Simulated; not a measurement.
Calculated with an electronic-structure code (gas phase, PBE0-D4/def2-TZVP geometries, no zero-point term in ΔE). CCSD(T)/CBS adds triple-zeta CCSD(T) − MP2 to the extrapolated MP2 energy (def2 sets, frozen cores). DFT in def2-TZVPP. B3LYP here is the variant with VWN-RPA as its local correlation; programs differ in this. Each species was taken in one conformer, which may not be the lowest.

Consider the formal exchange of groups at the Al–B bond: `[NH2][AlH][BH]F` + `FCC1CC1` → `[NH2][AlH][CH]1CC1` + `FBCF`.

```csv
level,ΔE (kJ/mol),difference from CCSD(T)/CBS
PBE0-D4,-58.1,0.7
B3LYP-D4,-62.1,-3.3
ωB97M-V,-64.2,-5.4
r2SCAN,-64.2,-5.4
PBE0,-56.5,2.3
SCS-MP2/def2-TZVPP,-61.2,-2.4
CCSD/def2-TZVPP,-57.1,1.7
CCSD(T)/def2-TZVPP,-57.4,1.4
SCS-MP2/def2-QZVPP,-62.2,-3.4
MP2/CBS(def2),-67.3,-8.5
CCSD(T)/CBS,-58.8,0
```

Largest T1 diagnostic among the species: 0.014.

CCSD(T)/CBS has its own doubt, a few kJ/mol and more with outer-core shells, so smaller differences from it don't rank the levels.

Wall times of runs on species here (7 to 13 atoms): PBE0-D4/def2-TZVPP single point (4 runs), 1.8 to 2.8 s each; CCSD(T)/def2-TZVPP single point (4 runs), 34 s to 2.9 min each. They ran on 2 to 4 threads of Arm Neoverse V1 or Arm Neoverse V2. The hosts were shared with other jobs. The program was a development build.
